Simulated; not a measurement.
## A substitution series on Si: OH to F

On one Si centre that keeps CH3, n of the OH ligands are replaced by F. The atomisation energy (no zero-point term) y in kJ/mol at CCSD(T)/CBS estimate. Shapes, held fixed at every level: PBE0-D4/def2-TZVP. Flexible molecules stand in one conformer, not always the lowest. Programs: an electronic-structure code.

| molecule | n | y (kJ/mol) |
| --- | --- | --- |
| Si(CH3)(OH)3 | 0 | 4455 |
| Si(CH3)(OH)2F | 1 | ? |
| Si(CH3)(OH)F2 | 2 | 3780 |
| Si(CH3)F3 | 3 | 3435 |

Q: Fit y = c + s·n to the known rows and predict Si(CH3)(OH)2F.

A: 
1. Means of the 3 rows: n = 1.66667, y = 3890.0.
2. Σ(Δn)² = 4.6667, Σ(Δn·Δy) = -1585, so the slope is -1585/4.6667 = -339.64.
3. Intercept: 3890.0 − (-339.64) × 1.66667 = 4456.1. The largest residual of the fit is 3.2.
4. Si(CH3)(OH)2F: 4456.1 + (-339.64) × 1 = 4116 kJ/mol.

The run gave 4119 kJ/mol, so the prediction is off by -3 kJ/mol, within the scatter of the fit. The steps are nearly additive. The slope is the difference between a Si–F and a Si–OH bond with the ligands’ own bonds. Other levels give for Si(CH3)(OH)2F: SPW92/def2-TZVPP 4672; B3LYP-D4/def2-TZVPP 4073; wB97X-V/def2-TZVPP 4097 kJ/mol. The CBS estimate extrapolates MP2 from def2-TZVPP and def2-QZVPP and adds CCSD(T) − MP2 in the triple-zeta set, cores frozen.

Timing: 12 of the runs behind this (inputs of 8 to 11 atoms) needed 0.7 to 13 s of wall time each (median 2.9 s), on 2 to 4 threads of AMD EPYC 7B13 or AMD EPYC 7R13 (where recorded). Of these: B3LYP-D4/def2-TZVPP single point (4 runs), 2.2 to 8 s each; wB97X-V/def2-TZVPP single point (4 runs), 3.2 to 13 s each. This isn't a like-for-like benchmark. Some hosts were shared with other jobs. The program was a development build.
